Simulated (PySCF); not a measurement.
AtF: one state, many levels of theory

State: ¹Σ⁺ (singlet), closed shell. Set-up: At def2-SVPD with ECP60, F def2-SVPD; scalar-relativistic core potentials (PySCF 2.14). De refers to At + F in their high-spin ground configurations, without counterpoise correction. A positive dipole means At(−)F(+).

```tsv
Level	Re (Å)	ωe (cm⁻¹)	De (eV)	μ (D)
RHF	2.011	634	0.68	-3.16
RHF-MP2	2.054	576	2.90	n/a
RHF-SCS-MP2	2.057	571	2.75	n/a
RHF-CCSD	2.049	581	2.52	n/a
RHF-CCSD(T)	2.060	563	2.67	n/a
PBE	2.073	547	3.24	-2.60
PBEsol	2.057	565	3.50	-2.52
revPBE	2.082	537	2.99	-2.62
r²SCAN	2.053	570	2.84	-2.60
B3LYP	2.060	565	2.81	-2.78
PBE0	2.042	585	2.73	-2.72
ωB97X	2.044	589	2.81	-2.90
```

The bond length runs from 2.011 Å (RHF) to 2.082 Å (revPBE). De spans 0.68 eV (RHF, mean field) to 3.50 eV (PBEsol, GGA). Correlation at CCSD(T) changes the Hartree–Fock bond energy by +1.99 eV; the triples alone change it by +0.15 eV.

Correlated steps freeze 5 core orbitals. Correlated levels converge slowly with the basis: in double zeta they bind strong bonds too weakly, by up to about 1 eV, and carry superposition errors of some tenths. Spin–orbit coupling is left out, which matters for elements this heavy, above all for dissociation energies. Where the molecule has an RHF reference, its open-shell atoms are computed with UHF.
